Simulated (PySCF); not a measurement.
Species: C4H7FO2S.
Numbering: `[O:1]=[S:2]1(=[O:3])[CH2:4][CH2:5][CH2:6][C@@H:7]1[F:8]` (hydrogens: H9, H10 on C4; H11, H12 on C5; H13, H14 on C6; H15 on C7)

The same species was optimised twice, with GFN2-xTB and with PBE0-D3(BJ)/def2-SVP (PySCF), and the same property calculations (PySCF, gas phase) were run on both structures.

| coordinate | GFN2-xTB | PBE0-D3(BJ)/def2-SVP | change |
| --- | --- | --- | --- |
| O1=S2 (Å) | 1.431 | 1.455 | +0.024 |
| S2=O3 (Å) | 1.436 | 1.461 | +0.025 |
| S2–C7 (Å) | 1.863 | 1.848 | -0.015 |
| C4–C5 (Å) | 1.514 | 1.525 | +0.011 |
| S2–C4 (Å) | 1.833 | 1.824 | -0.009 |
| C7–F8 (Å) | 1.362 | 1.358 | -0.004 |
| C5–C6 (Å) | 1.534 | 1.533 | -0.001 |
| C6–C7 (Å) | 1.509 | 1.509 | 0.000 |
| O1–S2–O3 (°) | 118.0 | 122.4 | +4.4 |
| O1–S2–C7 (°) | 112.0 | 110.0 | -2.0 |
| S2–C4–C5 (°) | 103.5 | 105.4 | +1.9 |
| S2–C7–C6 (°) | 101.5 | 103.0 | +1.5 |
| C4–S2–C7 (°) | 96.5 | 95.3 | -1.2 |
| O3–S2–C7 (°) | 107.3 | 106.2 | -1.1 |
| O1–S2–C4 (°) | 111.6 | 110.8 | -0.8 |
| O3–S2–C4 (°) | 109.3 | 108.8 | -0.5 |

Rotational constants: A = 2437, B = 1831, C = 1477 MHz (GFN2-xTB) against A = 2419, B = 1823, C = 1490 MHz (PBE0-D3(BJ)/def2-SVP). Point groups within 0.08 Å: C1 and C1.

On the GFN2-xTB structure: isotropic polarisability (au) 70.4 [wB97X-D/def2-SVPD]; HOMO (eV) -10.15 [wB97X-D/def2-SVPD]; LUMO (eV) 1.82 [wB97X-D/def2-SVPD]; dipole (D) 5.47 [wB97X-D/def2-SVPD]; HOMO (eV) -8.17 [PBE0/pcSseg-1]; LUMO (eV) 0.60 [PBE0/pcSseg-1]; dipole (D) 5.19 [PBE0/pcSseg-1]; GIAO shielding of O1 (ppm) 114.8 [PBE0/pcSseg-1]; GIAO shielding of S2 (ppm) 155.4 [PBE0/pcSseg-1]; GIAO shielding of O3 (ppm) 103.8 [PBE0/pcSseg-1]; GIAO shielding of C4 (ppm) 128.9 [PBE0/pcSseg-1]; GIAO shielding of C5 (ppm) 164.2 [PBE0/pcSseg-1]; GIAO shielding of C6 (ppm) 153.6 [PBE0/pcSseg-1]; GIAO shielding of C7 (ppm) 82.1 [PBE0/pcSseg-1]; GIAO shielding of F8 (ppm) 371.2 [PBE0/pcSseg-1].

Task: What do these properties become on the PBE0-D3(BJ)/def2-SVP structure?

Result: 
| property | level | on GFN2-xTB | on PBE0-D3(BJ)/def2-SVP | change |
| --- | --- | --- | --- | --- |
| isotropic polarisability (au) | wB97X-D/def2-SVPD | 70.4 | 71.3 | +0.9 |
| HOMO (eV) | wB97X-D/def2-SVPD | -10.15 | -10.13 | +0.02 |
| LUMO (eV) | wB97X-D/def2-SVPD | 1.82 | 1.83 | +0.01 |
| dipole (D) | wB97X-D/def2-SVPD | 5.47 | 5.35 | -0.12 |
| energy, GFN2-xTB geometry as zero (kcal/mol) | wB97X-D/def2-SVPD | 0.0 | -2.6 | -2.6 |
| HOMO (eV) | PBE0/pcSseg-1 | -8.17 | -8.15 | +0.02 |
| LUMO (eV) | PBE0/pcSseg-1 | 0.60 | 0.67 | +0.07 |
| dipole (D) | PBE0/pcSseg-1 | 5.19 | 5.08 | -0.11 |
| energy, GFN2-xTB geometry as zero (kcal/mol) | PBE0/pcSseg-1 | 0.0 | -2.8 | -2.8 |
| GIAO shielding of O1 (ppm) | PBE0/pcSseg-1 | 114.8 | 106.4 | -8.4 |
| GIAO shielding of S2 (ppm) | PBE0/pcSseg-1 | 155.4 | 145.7 | -9.7 |
| GIAO shielding of O3 (ppm) | PBE0/pcSseg-1 | 103.8 | 93.8 | -10.0 |
| GIAO shielding of C4 (ppm) | PBE0/pcSseg-1 | 128.9 | 126.7 | -2.2 |
| GIAO shielding of C5 (ppm) | PBE0/pcSseg-1 | 164.2 | 162.1 | -2.1 |
| GIAO shielding of C6 (ppm) | PBE0/pcSseg-1 | 153.6 | 152.9 | -0.7 |
| GIAO shielding of C7 (ppm) | PBE0/pcSseg-1 | 82.1 | 81.9 | -0.2 |
| GIAO shielding of F8 (ppm) | PBE0/pcSseg-1 | 371.2 | 369.8 | -1.4 |

The heavy atoms differ by 0.042 Å rms after alignment. Among bonds between heavy atoms O1=S2 and S2=O3 change most and about equally (+0.024 to +0.025 Å). Changes are differences of the printed values. Neither structure is proved a minimum here.

wB97X-D is run here without its empirical dispersion term; that term would change no orbital, density or response property at a fixed geometry.

Wall-clock times with 15 atoms in the input: PBE0/pcSseg-1 NMR shielding (2 runs), 22 to 24 s each; PBE0-D3(BJ)/def2-SVP geometry optimisation, 81 s; TDDFT wB97X-D/def2-SVPD (2 runs), 81 s to 3.2 min each. They ran on one thread (processor not recorded). This isn't a like-for-like benchmark.
